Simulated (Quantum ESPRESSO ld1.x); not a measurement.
All-electron atom: Xe3+ in [Kr] 4d10 5s2 5p3.

Method: scalar-relativistic Kohn-Sham, exchange-only LDA, spin-polarised, spherical densities, point nucleus; open shells are filled with parallel spins first; computed with ld1.x of Quantum ESPRESSO 7.5.

Energy parts (Ry):
part                   energy
total             -14867.9010
kinetic            15639.8393
electron-nucleus  -35891.8073
Hartree             5733.0477
exchange            -348.9807

Orbitals (lengths in bohr, moments of r in powers of bohr):
orbital,occ.,eigenvalue (Ry),<r^2>
1s up,1,-2525.93,0.0009652
1s down,1,-2525.92,0.0009652
2s up,1,-395.148,0.01552
2s down,1,-395.142,0.01552
2p up,3,-354.993,0.01229
2p down,3,-354.984,0.01229
3s up,1,-82.6486,0.1076
3s down,1,-82.6380,0.1076
3p up,3,-69.6790,0.1077
3p down,3,-69.6676,0.1077
3d up,5,-50.3902,0.09343
3d down,5,-50.3795,0.09342
4s up,1,-16.8166,0.5808
4s down,1,-16.7925,0.5798
4p up,3,-12.7030,0.6674
4p down,3,-12.6753,0.6648
4d up,5,-6.70729,0.8977
4d down,5,-6.66275,0.8835
4f up,0,-1.11197,5.369
4f down,0,-0.94092,5.645
5s up,1,-3.69671,3.439
5s down,1,-3.46502,3.391
5p up,3,-2.72578,4.547
5p down,0,-2.47799,4.588
6s up,0,-1.32583,15.57
6s down,0,-1.20769,17.23

The highest occupied level is 5p up at -37.086 eV. Spin moment in Bohr magnetons: 3. Summed over all electrons, <r^2> = 36.44 bohr^2, which gives a Langevin (diamagnetic) susceptibility term of -28.9 x 10^-6 cm^3/mol.

Timing: the run behind this took 0.83 s (wall time) on one thread (processor not recorded).
